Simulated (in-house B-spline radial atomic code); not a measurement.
Ionisation energies with and without relativity, with size and susceptibility from the Dirac run. Dirac energy differences include first-order Breit, QED and recoil terms. NIST's values go from ground level to ground level; the uncertainty of those that are theory runs from under 0.1 % in few-electron ions to several per cent in heavy many-electron ones. Computed with an all-electron radial atomic-structure program (B-spline basis): non-relativistic Hartree-Fock and Dirac-Hartree-Fock, averages of the configuration (point nuclei without relativity, finite nuclei with it).

| ion | configuration | configuration after | ionisation non-relativistic (eV) | ionisation Dirac Breit and QED (eV) | tabulated value (eV) | radius at density 0.001 (bohr) | diamagnetic susceptibility (10⁻⁶ cm³/mol) |
| --- | --- | --- | --- | --- | --- | --- | --- |
| Cr3+ | [Ar] 3d3 | [Ar] 3d2 | 47.02 | 46.77 | 49.16 | 2.747 | -10.435 |
| Ni3+ | [Ar] 3d7 | [Ar] 3d6 | 55.48 | 55.12 | 54.92 | 2.618 | -10.125 |
| Zn3+ | [Ar] 3d9 | [Ar] 3d8 | 59.47 | 59.03 | 59.573 | 2.546 | -9.8507 |
| Br3+ | [Ar] 3d10 4s2 4p2 | [Ar] 3d10 4s2 4p1 | 45.21 | 45.30 | 47.782 | 3.309 | -15.952 |
| Cd3+ | [Kr] 4d9 | [Kr] 4d8 | 53.08 | 52.36 | 51 | 2.99 | -20.331 |
| Os3+ | [Xe] 4f14 5d5 | [Xe] 4f14 5d4 | 41.29 | 40.04 | 41 | 3.381 | -29.189 |
| Hg3+ | [Xe] 4f14 5d9 | [Xe] 4f14 5d8 | 49.65 | 48.15 | 48.55 | 3.215 | -29.517 |
| Po3+ | [Xe] 4f14 5d10 6s2 6p1 | [Xe] 4f14 5d10 6s2 | 33.46 | 34.32 | 36 | 3.715 | -35.267 |
| Es3+ | [Rn] 5f10 | [Rn] 5f9 | 48.06 | 38.55 | 38.8 | 3.332 | -38.337 |
| Fm3+ | [Rn] 5f11 | [Rn] 5f10 | 49.58 | 39.64 | 39.3 | 3.299 | -37.882 |
| Db3+ | [Rn] 5f14 6d2 | [Rn] 5f14 6d1 | 33.40 | 31.46 | 33 | 3.605 | -39.769 |

Timing: 44 timed runs behind this took 0.04 to 2.2 s of wall time each (median 0.6 s), on one thread (processor not recorded).
